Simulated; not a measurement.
The numbers below are computed, except where a source is named.
Fm I, configuration [Rn] 5f12 7s2.

Level of theory: scalar-relativistic Kohn-Sham, LDA (Slater exchange, VWN5 correlation), spin-polarised, spherical densities, finite nucleus; open shells are filled with parallel spins first (spin-orbit coupling, left out, can overturn this in heavy ions); Fermi nuclear charge, rms radius 5.89 fm (estimated from 0.836 A^(1/3) + 0.57 fm); hard spherical wall at 8 bohr (a radial shooting solver on a logarithmic mesh with Libxc functionals).

Energy parts (hartree):
| part | energy |
|---|---|
| total | -34676.1813 |
| kinetic | 42350.9590 |
| electron-nucleus | -89258.8422 |
| Hartree | 12765.7579 |
| exchange-correlation | -534.0560 |

Orbitals (lengths in bohr, moments of r in powers of bohr; r(max) is where P^2 peaks):
orbital	occ.	eigenvalue (hartree)	<r^4>	<1/r>	<r>	r(max)
1s down	1	-5235.175	1.242e-07	143.6	0.01201	0.006927
1s up	1	-5235.175	1.242e-07	143.6	0.01201	0.006927
2s up	1	-1011.670	0.00001627	33.92	0.05035	0.04228
2s down	1	-1011.669	0.00001627	33.92	0.05035	0.04228
2p up	3	-813.6657	0.00001626	26.91	0.04812	0.03708
2p down	3	-813.6651	0.00001626	26.91	0.04812	0.03708
3s up	1	-262.0129	0.0005722	12.39	0.1302	0.1204
3s down	1	-262.0028	0.0005721	12.39	0.1302	0.1204
3p up	3	-208.0809	0.0007316	10.45	0.1364	0.1253
3p down	3	-208.0703	0.0007316	10.45	0.1364	0.1253
3d up	5	-167.0780	0.0005721	9.592	0.1247	0.1029
3d down	5	-167.0693	0.0005721	9.592	0.1247	0.1029
4s up	1	-69.78736	0.01110	5.435	0.2796	0.2670
4s down	1	-69.77991	0.01109	5.434	0.2796	0.2670
4p up	3	-52.22750	0.01615	4.664	0.3049	0.2896
4p down	3	-52.22056	0.01614	4.664	0.3049	0.2896
4d up	5	-36.61936	0.01982	4.207	0.3151	0.2920
4d down	5	-36.61170	0.01980	4.207	0.3150	0.2920
4f up	7	-20.82250	0.02010	3.869	0.3047	0.2494
4f down	7	-20.81192	0.02008	3.869	0.3047	0.2494
5s up	1	-16.02167	0.1797	2.521	0.5666	0.5428
5s down	1	-15.99083	0.1794	2.523	0.5663	0.5426
5p up	3	-10.37010	0.3067	2.139	0.6432	0.6082
5p down	3	-10.33241	0.3061	2.141	0.6428	0.6079
5d up	5	-5.02208	0.5926	1.795	0.7433	0.6782
5d down	5	-4.97975	0.5924	1.796	0.7430	0.6778
6s up	1	-2.20854	4.446	1.063	1.251	1.138
6s down	1	-2.17277	4.505	1.060	1.254	1.140
6p up	3	-0.92016	13.32	0.8054	1.608	1.394
6p down	3	-0.89540	13.73	0.8000	1.617	1.398
5f up	7	-0.19205	6.252	1.211	1.119	0.8255
5f down	5	-0.15307	7.064	1.202	1.134	0.8256
7s up	1	-0.14190	290.9	0.3411	3.596	3.142
7s down	1	-0.13870	297.0	0.3386	3.618	3.168
6d up	0	-0.00635	240.2	0.3957	3.215	2.361
6d down	0	-0.00065	253.9	0.3871	3.273	2.427
7p up	0	0.01372	590.9	0.2663	4.475	4.365
7p down	0	0.01532	596.8	0.2657	4.488	4.388
6f up	0	0.25097	882.0	0.2212	5.097	5.292
6f down	0	0.25151	884.8	0.2230	5.099	5.299

The highest occupied level is 7s down at -3.774 eV. The electron density at the nucleus is 1.362e+07 e/bohr^3 (large components only). Summed over all electrons, <r^2> = 82.88 bohr^2, which gives a Langevin (diamagnetic) susceptibility term of -65.6 x 10^-6 cm^3/mol.

Timing: the run behind this took 0.54 s of wall time on one thread (processor not recorded).
